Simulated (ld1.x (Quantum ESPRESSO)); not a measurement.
**Transferability test, TM potential for Nd (Z = 60)**

ld1.x (Quantum ESPRESSO) 7.5 input, shortened:

```
&input
   title='Nd', zed=60., rel=1, dft='PBESOL', iswitch=3,
   config='[Xe] 4f4 5d0 6s2 6p0'
 /
 &inputp
   pseudotype=2, tm=.true., lloc=0,
   nlcc=.true.
 /
4
5P  2  1   6.00   0.00  2.10  2.10  0.0
5D  3  2   0.00   0.00  2.65  2.65  0.0
4F  4  3   4.00   0.00  1.80  1.80  0.0
5S  1  0   2.00   0.00  1.75  1.75  0.0
 &test
   configts(1)='4f4 5s2 5p6 5d0 6s2 6p0'
 /
```

Occupied shells without a wave of their own: 6s. They enter only through the test configuration that unscreens the potential, and ld1.x also counts them in the model core charge.

Energies are relative to the spin-unpolarised reference configuration 4f4 5s2 5p6 5d0 6s2 6p0; without spin polarisation the order of configurations can differ from experiment.

ld1.x takes every shell without a wave as core, so the model core holds the 6s electrons as well and exchange and correlation see them twice. This cancels in the reference configuration, but the file is broken for other ones, and its errors say nothing about a proper core correction.

```csv
valence configuration,charge,ΔE all-electron (eV),error AE − PS (meV)
4f4 5s2 5p6 5d0 6s1 6p0,+1,5.817,-274
4f4 5s2 5p6 5d0 6s0 6p0,+2,16.507,-1056
4f3 5s2 5p6 5d0 6s0 6p0,+3,38.996,-1301
4f3 5s2 5p6 5d0 6s2 6p0,+1,8.231,+166
4f3 5s2 5p6 5d1 6s2 6p0,0,1.857,+111
4f5 5s2 5p6 5d0 6s0 6p0,+1,8.303,-576
4f4 5s2 5p6 5d1 6s1 6p0,0,1.714,-101
```

Levels in the configuration 4f4 5s2 5p6 5d0 6s0 6p0:

```
level  all-electron (eV)  pseudo (eV)
   4f            -14.600      -15.025
   5s            -53.463      -53.799
   5p            -34.996      -35.323
```

These tests converged, but a pseudo level misses the all-electron one widely, so the file describes the atom poorly there or has found another state: 4f5 5s2 5p6 5d0 6s0 6p0: empty 6s by 4.2 eV.

Cost: the run behind this needed 2.4 s on one thread (processor not recorded).
